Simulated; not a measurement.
An input meant for the cluster CuCl₂ (charge 0, doublet; with a point charge).

```yaml
crystal:
  periodic: [false, false, false]
  atoms:
    - {symbol: Cu, position_ang: [0.000048, 0.000202, 0.000296]}
    - {symbol: Cl, position_ang: [1.261094, 1.131309, -1.170632]}
    - {symbol: Cl, position_ang: [-1.261152, -1.131511, 1.170336]}
basis:
  gaussian: {orbitals: STO-3G, point_charges: [{charge: 0.50, position_ang: [4.148, -0.559, -0.269]}]}
total_charge: -1
magnetization: {spin_polarized: true, initial_magnetization: 1}
hamiltonian: {xc: {name: PBE0}, dispersion: d3bj}
scf: {omitted_lower_state_checks: [starts]}
```

```sh
$ dft run in.yaml --threads 4 --pin off --events-out ev --progress --plain --max-ram 3916MiB
```

Shortened log:

```
Error: a molecule whose nuclei and cores have a total charge of 63 cannot have a net charge of -1 together with 1 unpaired electrons
```

Question: What is wrong with this run?

Answer: The number of unpaired electrons doesn't fit the electron count. The program refused the input.

The run behind this (3 atoms in its input) lasted 0.05 s of wall time on 4 threads of Intel Xeon Platinum 8581C. The host was shared with other jobs. The program was a development build.
